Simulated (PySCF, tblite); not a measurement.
Isomers of C4H5ClFSi (doublet state), one GFN2-xTB conformer each. Single-point energies are computed at B3LYP/pcH-1 (PySCF, gas phase, no added dispersion term), electronic only. GFN2-xTB treats the open shell by occupation alone, and not every SCF solution was tested for stability.

```json
{"SMILES": "FC1=C[C@H]1[SiH]CCl", "GFN2-xTB relative energy (kcal/mol)": "0.9"}
{"SMILES": "FC1=C[C]1[SiH2]CCl", "GFN2-xTB relative energy (kcal/mol)": "0.0"}
```

Conformers: `[F:1][C:2]1=[CH:3][C@H:4]1[SiH:5][CH2:6][Cl:7]` (doublet state) with C3–C4–Si5–C6 165°, C4–Si5–C6–Cl7 -179°; `[F:1][C:2]1=[CH:3][C:4]1[SiH2:5][CH2:6][Cl:7]` (doublet state) with C3–C4–Si5–C6 -166°, C4–Si5–C6–Cl7 -176°.

Problem. What does B3LYP/pcH-1 give for the same structures?

Solution. 
```
             SMILES  B3LYP/pcH-1 E (Eh)  B3LYP/pcH-1 (kcal/mol)  GFN2-xTB (kcal/mol)  point group
 FC1=C[C]1[SiH2]CCl         -1004.84009                     0.0                  0.0           C1
FC1=C[C@H]1[SiH]CCl         -1004.83665                     2.2                  0.9           C1
```

Both levels put the same isomer lowest. Neighbours under 5.0 kcal/mol apart (FC1=C[C]1[SiH2]CCl and FC1=C[C@H]1[SiH]CCl) can change places with a better method, another conformer or zero-point energy.

Problem. What happens when harmonic zero-point energies from GFN2-xTB frequencies are added?

Solution. 
```
             SMILES  ZPE (kcal/mol)  electronic (kcal/mol)  with ZPE (kcal/mol)
 FC1=C[C]1[SiH2]CCl            43.7                    0.0                  0.0
FC1=C[C@H]1[SiH]CCl            46.1                    2.2                  4.5
```

The zero-point energies span 2.4 kcal/mol. The order is unchanged.

Wall times with 12 atoms in the input: PySCF (2 runs), 64 s to 2.2 min each. They ran on one thread of Arm Neoverse V1 or Intel Xeon at 2.5 GHz. The hosts were shared, so the times are rough.
